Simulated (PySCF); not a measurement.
Field gradients from PBE0/pcSseg-1 densities (PySCF, non-relativistic) at GFN2-xTB geometries, isolated species, one conformer each; χzz is the principal value of largest magnitude, with Q(17O) = −0.0256 b, Q(14N) = 0.02044 b, Q(35Cl) = −0.0817 b. GFN2-xTB bond lengths can be off by several hundredths of an ångström, more for odd bonds, and the gradients follow them. These gradients aren't converged with respect to the basis.

**Question.** Rank these 17O sites by the size of the quadrupole coupling, smallest first.
A. O3 (ester single-bonded oxygen) in `[CH3:1][C@@H:2]([O:3][CH:4]=[O:5])[O:6][Si@@H:7]([CH3:8])[NH2:9]`
B. O4 (silanol oxygen) in `[CH3:1][NH:2][Si@@H:3]([OH:4])[O:5][C@@H:6]([CH3:7])[CH:8]=[O:9]`
C. O9 (aldehyde oxygen) in `[CH3:1][N:2]([CH3:3])[Si@H:4]([OH:5])[O:6][CH2:7][CH:8]=[O:9]`
D. O5 (silyl ether oxygen) in `[CH3:1][O:2][Si@@H:3]([NH2:4])[O:5][C@@H:6]([CH3:7])[CH:8]=[O:9]`
E. O1 (oxygen bonded to C) in `[O:1]=[C:2]=[C:3]([CH:4]=[O:5])[SiH2:6][Cl:7]`

**Answer.** E (4.527 MHz), B (8.353 MHz), A (9.298 MHz), D (10.21 MHz), C (12.16 MHz).

**Question.** Rank these 14N sites by the size of the quadrupole coupling, smallest first.
A. The silicon-bound nitrogen of `C=C/C([SiH2][SiH2]N)=C(/[SiH3])Cl`
B. The nitrogen bridging silicon atoms of `CC#C[C@@H]([SiH2]Cl)N([SiH3])[SiH3]`
C. The silicon-bound nitrogen of `CO[Si@@H](N)O[C@@H](C)C=O`
D. The cyano nitrogen of `N#C[Si@@H]1C=CCCS1`
E. The nitrogen bridging silicon atoms of `C=C(C)[Si@]1(Cl)C[SiH2]N1[SiH3]`
F. The silicon-bound nitrogen of `CN(C)[Si@H](O)OCC=O`

**Answer.** E (2.247 MHz), B (4.187 MHz), C (4.384 MHz), A (4.593 MHz), F (5.130 MHz), D (5.541 MHz).

**Question.** These 35Cl couplings (χzz in MHz, η) are listed in rising order: (-70.14, 0.17); (-41.70, 0.10); (-37.08, 0.07). Assign them to: the vinyl chlorine of `C=C/C([SiH2][SiH2]N)=C(/[SiH3])Cl`; the silicon-bound chlorine of `C=C(C)[Si@]1(Cl)C[SiH2]N1[SiH3]`; the silicon-bound chlorine of `O=C=C(C=O)[SiH2]Cl`.

**Answer.** -70.14 MHz, η 0.17: the vinyl chlorine of `C=C/C([SiH2][SiH2]N)=C(/[SiH3])Cl`; -41.70 MHz, η 0.10: the silicon-bound chlorine of `O=C=C(C=O)[SiH2]Cl`; -37.08 MHz, η 0.07: the silicon-bound chlorine of `C=C(C)[Si@]1(Cl)C[SiH2]N1[SiH3]`.

All sites together:

```tsv
nucleus	site	Vzz (au)	η	χzz (MHz)
17O	O3 (ester single-bonded oxygen) in [CH3:1][C@@H:2]([O:3][CH:4]=[O:5])[O:6][Si@@H:7]([CH3:8])[NH2:9]	1.546	0.27	-9.298
17O	O5 (silyl ether oxygen) in [CH3:1][O:2][Si@@H:3]([NH2:4])[O:5][C@@H:6]([CH3:7])[CH:8]=[O:9]	1.698	0.37	-10.21
17O	O9 (aldehyde oxygen) in [CH3:1][N:2]([CH3:3])[Si@H:4]([OH:5])[O:6][CH2:7][CH:8]=[O:9]	-2.022	0.58	12.16
17O	O1 (oxygen bonded to C) in [O:1]=[C:2]=[C:3]([CH:4]=[O:5])[SiH2:6][Cl:7]	-0.753	0.32	4.527
17O	O4 (silanol oxygen) in [CH3:1][NH:2][Si@@H:3]([OH:4])[O:5][C@@H:6]([CH3:7])[CH:8]=[O:9]	1.389	0.56	-8.353
14N	the silicon-bound nitrogen of C=C/C([SiH2][SiH2]N)=C(/[SiH3])Cl	-0.956	0.29	-4.593
14N	the silicon-bound nitrogen of CO[Si@@H](N)O[C@@H](C)C=O	-0.913	0.38	-4.384
14N	the nitrogen bridging silicon atoms of C=C(C)[Si@]1(Cl)C[SiH2]N1[SiH3]	-0.468	0.25	-2.247
14N	the cyano nitrogen of N#C[Si@@H]1C=CCCS1	-1.154	0.03	-5.541
14N	the silicon-bound nitrogen of CN(C)[Si@H](O)OCC=O	-1.068	0.38	-5.130
14N	the nitrogen bridging silicon atoms of CC#C[C@@H]([SiH2]Cl)N([SiH3])[SiH3]	-0.872	0.71	-4.187
35Cl	the vinyl chlorine of C=C/C([SiH2][SiH2]N)=C(/[SiH3])Cl	3.654	0.17	-70.14
35Cl	the silicon-bound chlorine of C=C(C)[Si@]1(Cl)C[SiH2]N1[SiH3]	1.932	0.07	-37.08
35Cl	the silicon-bound chlorine of O=C=C(C=O)[SiH2]Cl	2.172	0.10	-41.70
```

Cost: 9 timed runs behind this (PBE0/pcSseg-1 NMR shielding; inputs of 10 to 21 atoms) needed 33 s to 1.7 min of wall time each (median 66 s), on one thread of Arm Neoverse N1 or Arm Neoverse V1. The hosts were shared with other jobs, which can slow a run.
